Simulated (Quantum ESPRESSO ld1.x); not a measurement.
Species: the francium ion Fr59+. Configuration: [Ar] 3d10. Method: Dirac Kohn-Sham, revPBE, spin-unpolarised, spherical densities, point nucleus; computed with ld1.x of Quantum ESPRESSO 7.5.

Radial electron density D(r) = 4 pi r^2 rho(r):

r (bohr),D(r) (e/bohr)
0.0007333,11.14
0.0009248,15.41
0.001176,21.37
0.001495,29.26
0.001885,39.10
0.002396,51.79
0.003046,66.96
0.003841,83.40
0.004883,100.8
0.006208,116.4
0.007829,126.7
0.009953,130.0
0.01255,125.7
0.01596,117.2
0.02028,112.9
0.02558,120.4
0.03252,140.2
0.04134,158.2
0.05214,156.4
0.06628,134.9
0.08425,119.7
0.1063,128.8
0.1351,136.8
0.1717,106.3
0.2166,52.99
0.2753,14.43
0.35,1.915
0.4414,0.1164
0.5611,0.002147

D(r) has 3 maxima, at r = 0.00972, 0.0459, 0.129 bohr, and minima at 0.0200, 0.0856 bohr, inside which lie 2.07, 11.15 electrons.

Timing: the run behind this took 1.2 s of wall time on one thread (processor not recorded).
